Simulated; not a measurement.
The nickel ion Ni2+, configuration [Ar] 3d8.

Method: scalar-relativistic Kohn-Sham, B86b exchange with PBE correlation, spin-polarised, spherical densities, finite nucleus; open shells are filled with parallel spins first; Fermi nuclear charge, rms radius 3.7757 fm; computed with a radial shooting solver on a logarithmic mesh with Libxc functionals.

Energy parts (eV):
total: -41359.028
kinetic: 41934.144
electron-nucleus: -98751.883
Hartree: 17178.392
exchange-correlation: -1719.681

Orbitals (lengths in bohr, moments of r in powers of bohr; r(90%) holds 90 % of the orbital's charge):
orbital  occ.  eigenvalue (eV)  r(90%)
1s down     1        -8233.670  0.0966
1s up       1        -8233.665  0.0966
2s up       1        -1001.831   0.379
2s down     1        -1000.729   0.379
2p up       3        -864.5549   0.352
2p down     3        -863.7265   0.352
3s up       1        -131.8094    1.11
3s down     1        -129.5342    1.11
3p up       3         -92.1294    1.20
3p down     3         -89.9008    1.21
3d up       5         -29.3104    1.66
3d down     3         -27.2634    1.71

The highest occupied level is 3d down at -27.263 eV. The density falls to 0.001 e/bohr^3 at r = 2.97 bohr. For comparison, the ionisation energy in NIST's Atomic Spectra Database is 35.19 eV (measured). In exact Kohn-Sham theory the highest level is minus the ionisation energy, but local and semilocal functionals leave it too shallow, through self-interaction and a potential that decays too fast; potentials with the right tail come closer. Spin moment in Bohr magnetons: 2. The spin density at the nucleus is -0.601 e/bohr^3 (1s -0.018, 2s -1.287, 3s 0.703). The electron density at the nucleus is 1.978e+04 e/bohr^3 (large components only). Summed over all electrons, <r^2> = 15.85 bohr^2, which gives a Langevin (diamagnetic) susceptibility term of -12.6 x 10^-6 cm^3/mol.

The calculation behind this took 0.17 s on one thread (processor not recorded).
